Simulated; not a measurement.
Species: the plutonium ion Pu63+. Configuration: [Ar] 3d10 4s2 4p1.

All-electron calculation, non-relativistic Kohn-Sham, LDA (Slater exchange, Perdew-Wang correlation), spin-unpolarised, spherical densities, point nucleus; relativity is left out, which matters for an element this heavy. Program: a radial shooting solver on a logarithmic mesh with Libxc functionals.

Energy parts (hartree):
total: -23606.7131
kinetic: 23603.4841
electron-nucleus: -50689.2247
Hartree: 3765.3287
exchange-correlation: -286.3012

Orbitals (lengths in bohr, moments of r in powers of bohr; r(max) is where P^2 peaks):
orbital  occ.  eigenvalue (hartree)   r(max)
1s          2             -4000.393  0.01069
2s          2             -811.7592  0.05771
2p          6             -791.2183  0.04463
3s          2             -301.8608   0.1540
3p          6             -292.2268   0.1440
3d         10             -274.6634   0.1117
4s          2             -154.9227   0.3112
4p          1             -150.5654   0.3048

The highest occupied level is 4p at -4097.1 eV. Summed over all electrons, <r^2> = 0.7865 bohr^2, which gives a Langevin (diamagnetic) susceptibility term of -0.623 x 10^-6 cm^3/mol. Virial ratio -V/T = 2.00014.

Cost: the run behind this took 0.07 s on one thread (processor not recorded).
